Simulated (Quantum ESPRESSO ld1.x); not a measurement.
The numbers below are computed, except where a source is named.
Fr, configuration [Rn] 7s1. Level of theory: non-relativistic Kohn-Sham, revPBE, spin-unpolarised, spherical densities, point nucleus; relativity is left out, which matters for an element this heavy (ld1.x of Quantum ESPRESSO 7.5). Some entries of the table are withheld. Estimate them.

orbital,occ.,eigenvalue (eV),<r^2> (bohr^2)
1s,2,-89400.5,0.0004039
2s,2,-15293.2,(1)
2p,6,-14762.9,0.004584
3s,2,-3755.81,0.03792
3p,6,-3500.05,0.03471
3d,10,-3022.77,0.02642
4s,2,(2),0.1746
4p,6,-780.359,0.1766
4d,10,-566.549,0.1788
4f,14,-273.181,0.1787
5s,2,-177.333,0.7873
5p,6,-135.426,0.8789
5d,10,(3),1.188
6s,2,-22.7541,4.414
6p,6,-12.6055,6.013
7s,1,-1.8958,(4)

Answer. 
(1) 2s <r^2> (bohr^2): 0.006232
(2) 4s eigenvalue (eV): -895.596
(3) 5d eigenvalue (eV): -64.2120
(4) 7s <r^2> (bohr^2): 44.62

The calculation behind this took 0.86 s (wall time) on one thread (processor not recorded).
